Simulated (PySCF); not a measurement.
**Inner-shell spinors of the heavy atoms in SMILES c1(I)c(=O)c1F, C$_{3}$FIO**

Structure with atom numbers: `[O:1]=[c:2]1[c:3]([F:4])[c:5]1[I:6]`.

Method: core levels at PBE0/pcJ-1 (dyall-v2z on I), isolated molecule, finite nuclei, structure from PBE0-D3(BJ)/def2-SVP; PySCF 2.14.0.

Spinor energies are not binding energies: they lack relaxation and carry the functional's self-interaction error, while the splittings of deep shells compare well with spectra.

Q: List the spinor energies −ε of I6 between 25 eV and 9 keV with their spin–orbit splittings (spin–orbit X2C-1e with SNSO screening).

A: 
```tsv
shell	−ε (eV)	splitting (eV)
2s	5127.3	
2p1/2	4807.1	298.19
2p3/2	4508.9	
3s	1046.3	
3p1/2	913.7	56.70
3p3/2	857.0	
3d3/2	624.3	11.76
3d5/2	612.5	
4s	188.70	
4p1/2	141.89	11.09
4p3/2	130.80	
4d3/2	55.11	1.77
4d5/2	53.34
```

Q: What binding energies does ΔSCF with one localised hole give?

A: 
```json
{"atom": "I6", "line": "3d5/2", "binding energy (eV)": "624.84", "−ε less binding energy (eV)": "-12.29", "partner line (eV)": "3d3/2 636.61"}
```

−ε falls short of the binding energy where the functional's self-interaction lifts the orbital by more than relaxation lowers the ion. The partner line adds the orbital splitting. Absolute values are off by a few eV, shifts between compounds are better.

The PySCF run behind this (6 atoms in its input) took 94 s of wall time on one thread of Intel Xeon Platinum 8488C, with a peak memory of 1.2 GiB. The host was shared with other jobs, which can slow a run.
